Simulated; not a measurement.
Program: an electronic-structure code. Geometries: PBE0-D4/def2-TZVP. ΔE: electronic, gas phase. CBS: MP2 limit from def2 TZ/QZ plus the TZ coupled-cluster correction, frozen cores. This one scheme is used for every species, atoms too. Functionals use def2-TZVPP. No spin–orbit coupling; open shells (•) take unrestricted orbitals. Spin–orbit coupling would lower the free atoms: a little for C, Si. One conformer a species, not always the lowest.

`C[Si](N)N`• → C• + 7 H• + 2 N• + Si•  (atomization)

`C[Si](N)N`•:

Z-matrix (Å, degrees):
```
C
Si 1 1.881
H 1 1.092 2 110.6
H 1 1.093 2 111.3 3 -119.8
H 1 1.095 2 110.0 3 119.7
N 2 1.726 1 105.6 3 -177.2
N 2 1.715 1 116.7 3 -61.2
H 6 1.008 2 119.1 1 179.7
H 6 1.008 2 119.6 1 -38.5
H 7 1.008 2 122.5 1 -76.7
H 7 1.004 2 122.6 1 86.8
```

CCSD(T)/CBS gives +3867.9 kJ/mol.

Question: Another level gave +3866.0 kJ/mol. Which?
A. revPBE-D4/def2-TZVPP
B. CCSD(T)/def2-TZVPP
C. r2SCAN-D4/def2-TZVPP
D. BHLYP/def2-TZVPP

Answer: C. r2SCAN-D4 3866.0, revPBE-D4 3849.5, CCSD(T)/def2-TZVPP 3745.9, BHLYP 3753.5 kJ/mol.

Largest T1 diagnostic among the species: 0.013.

The D4 term adds +33.0 kJ/mol with B3LYP and +17.2 kJ/mol with PBE0; it sums over pairs of atoms, weighted by their polarisabilities, and B3LYP, whose exchange is more repulsive, gets the larger term. In def2-TZVPP, CCSD(T) changes the Hartree–Fock value by +1014.5 kJ/mol (the triples alone add +51.7 kJ/mol) and MP2 changes it by +1050.0 kJ/mol; breaking electron pairs costs correlation energy, which Hartree–Fock lacks.

B3LYP here is the variant with VWN-RPA as its local correlation; programs differ in this.

For atomizations the MP2-based limit and the directly extrapolated one differ by several kJ/mol either way, and by 10 to 25 for some Ge, Se and Sn compounds, so smaller differences from it don't rank the levels.

Wall-clock times of runs on species here (11 atoms): PBE-D4/def2-TZVPP single point, 2.9 s; revPBE-D4/def2-TZVPP single point, 2.9 s; PBE0-D4/def2-TZVPP single point, 4.1 s; PBE0-D4/def2-TZVP relaxation, 34 s; PBE0-D4/def2-TZVP vibrational analysis, 1.9 min; CCSD(T)/def2-TZVPP single point, 16 min. They ran on 4 threads of Arm Neoverse V2. The hosts were shared, so the times are rough. The program was a development build.
